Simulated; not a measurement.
Program: an electronic-structure code. Geometries: PBE0-D4/def2-TZVP. ΔE: electronic, gas phase. CCSD(T)/CBS adds triple-zeta CCSD(T) − MP2 to the extrapolated MP2 energy (def2 sets, frozen cores). This one scheme is used for every species. DFT in def2-TZVPP. Scalar relativity is left out up to krypton. One conformer a species, not always the lowest.

Reaction (ligand exchange at a Zn–N bond): `FC[NH][ZnH]` + H–F → `[F][ZnH]` + `NCF`

Task: Is it downhill or uphill in electronic energy at CCSD(T)/CBS, and by how much? (Estimate.)

Result: the program gave: Downhill: ΔE = -15.7 kcal/mol.

Task: What do these levels give: PBE-D4, B2PLYP, SCS-MP2/def2-TZVPP, CCSD(T)/def2-TZVPP, HF/def2-QZVPP, CCSD/CBS(def2)? (Best estimate.)

Result: Computed: PBE-D4 -16.1, B2PLYP -17.2, SCS-MP2/def2-TZVPP -15.3, CCSD(T)/def2-TZVPP -14.8, HF/def2-QZVPP -21.7, CCSD/CBS(def2) -16.5 kcal/mol.

Largest T1 diagnostic among the species: 0.018.

The D4 term adds +1.4 kcal/mol with B3LYP and +0.8 kcal/mol with PBE0; it sums over pairs of atoms, weighted by their polarisabilities, and B3LYP, whose exchange is more repulsive, gets the larger term. In def2-TZVPP, CCSD(T) changes the Hartree–Fock value by +6.1 kcal/mol (the triples alone add +0.9 kcal/mol) and MP2 changes it by +7.3 kcal/mol.

B3LYP here is the variant with VWN-RPA as its local correlation; programs differ in this.

Wall times of runs on species here (2 to 7 atoms): CCSD(T)/def2-QZVPP single point, 0.75 s; PBE0-D4/def2-TZVP vibrational analysis (3 runs), 1.2 to 32 s each. They ran on 2 threads of AMD EPYC 7R13 or Arm Neoverse V2 (where recorded). Some hosts were shared, and the program was a development build.
